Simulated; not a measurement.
Someone proposes this structure and relaxes it. C3H9SiTe (intended: SMILES C[Si](C)(C)[Te]), every atom displaced at random, sigma 0.20 A.

```xyz
14

C     -0.4543     1.8510    -0.5128
Si     0.2584     0.3772     0.5465
C      1.3861    -0.8069    -0.5329
C     -1.4162    -0.9662     0.3010
Te     1.0367     0.5818     3.0781
H     -0.7957     1.7013    -1.1901
H     -0.8913     2.4291    -0.2921
H      0.6484     2.0590    -0.7333
H      2.3745    -0.4604    -0.2805
H      1.5122    -2.0190    -0.0956
H      1.3008    -0.6682    -1.8087
H     -1.7737    -1.0302    -0.7063
H     -0.9024    -2.1887     1.1175
H     -2.2835    -0.8598     1.1090
```
Charge 0, spin multiplicity 2.

Method: PBE0/def2-TZVP with def2 ECPs, unrestricted.

After 12 energy evaluations the energy has fallen by 1200.5 kJ/mol and the intended bonds are there. Against the start: Newly counted as bonds: C3–H10 (1.29 → 1.09 Å), C3–H11 (1.29 → 1.09 Å), C4–H13 (1.56 → 1.09 Å). The end point (Cs): minimum.

Final geometry:
Distances (Å): C1–Si2 1.873, C1–H6 1.095, C1–H7 1.092, C1–H8 1.092, Si2–C3 1.876, Si2–C4 1.873, Si2–Te5 2.516, C3–H9 1.092, C3–H10 1.092, C3–H11 1.095, C4–H12 1.095, C4–H13 1.092, C4–H14 1.092; angles (°): Si2–C1–H6 110.2, Si2–C1–H7 111.2, Si2–C1–H8 111.0, H6–C1–H7 107.9, H6–C1–H8 108.4, H7–C1–H8 107.9, C1–Si2–C3 110.7, C1–Si2–C4 110.0, C1–Si2–Te5 109.9, C3–Si2–C4 110.7, C3–Si2–Te5 105.6, C4–Si2–Te5 109.9, Si2–C3–H9 111.5, Si2–C3–H10 111.5, Si2–C3–H11 109.3, H9–C3–H10 108.4, H9–C3–H11 108.0, H10–C3–H11 108.0, Si2–C4–H12 110.2, Si2–C4–H13 111.0, Si2–C4–H14 111.2, H12–C4–H13 108.4, H12–C4–H14 107.9, H13–C4–H14 108.0.

At the end point <S²> = 0.75. Spin–orbit coupling is left out, which matters for heavy atoms. Bonds are judged by distance (1.2 times the sum of covalent radii, 1.32 for bridging hydrogen, 1.5 where pieces are held stiffly; atoms across a flat four-ring of two O, N, S or halogen bridges, and doubly bridged s-block atoms, are not joined).
